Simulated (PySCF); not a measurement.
**Substituent effects on chemical shifts**

Parent skeleton `[CH3:1][O:2][SiH2:3][NH2:4]`; one hydrogen on atom 4 is replaced by X. Hydrogens on one atom are averaged.

One computed conformer, no relativistic terms, isolated molecule, fast rotation and ring inversion assumed for equivalent nuclei. Shieldings: GIAO PBE0/pcSseg-1; geometry from GFN2-xTB; PySCF 2.14.0 with density-fitted response routines.

References, each an isolated molecule treated in the same way: TMS for 13C (σ = 186.93 ppm), 29Si (σ = 349.16 ppm), 1H (σ = 31.72 ppm); H2O for 17O (σ = 336.08 ppm); 15N (σ = 267.73 ppm) against NH3.

Q: Give δ (ppm) for X = nPr, COCH3, C2H5, tBu, cPr, Ph, cBu, allyl, iPr.

A: 
```tsv
X	SMILES	C1	O2	Si3	N4	H(C1)	H(Si3)
nPr	CCCN[SiH2]OC	52.1	-4.5	-28.2	26.1	3.82	5.12
COCH3	CO[SiH2]NC(C)=O	52.6	-1.1	-30.0	126.9	3.82	5.18
C2H5	CCN[SiH2]OC	52.7	9.2	-31.3	44.1	3.85	4.94
tBu	CO[SiH2]NC(C)(C)C	53.2	5.4	-33.3	65.7	3.80	5.18
cPr	CO[SiH2]NC1CC1	52.8	7.8	-32.4	47.3	3.75	4.92
Ph	CO[SiH2]Nc1ccccc1	52.4	-7.0	-28.8	77.5	3.93	5.42
cBu	CO[SiH2]NC1CCC1	52.4	-8.4	-29.2	48.2	3.82	5.42
allyl	C=CCN[SiH2]OC	52.1	-4.1	-28.5	26.1	3.82	5.11
iPr	CO[SiH2]NC(C)C	51.9	-1.8	-32.9	57.3	3.87	5.10
```

Q: Which position responds most, and to which substituents?

A: N4: from 26.1 ppm with nPr to 126.9 ppm with COCH3.

Experimental scales use liquid or dissolved standards, which lie at an offset from isolated H2O (liquid H2O: subtract about 36 ppm) and NH3 (liquid NH3: subtract about 20 ppm).

Timing: 9 timed runs behind this (PBE0/pcSseg-1 NMR shielding; inputs of 16 to 23 atoms) needed 30 s to 1.9 min of wall time each (median 54 s), on one thread of Arm Neoverse N1 or Arm Neoverse V1. The hosts were shared with other jobs, which can slow a run.
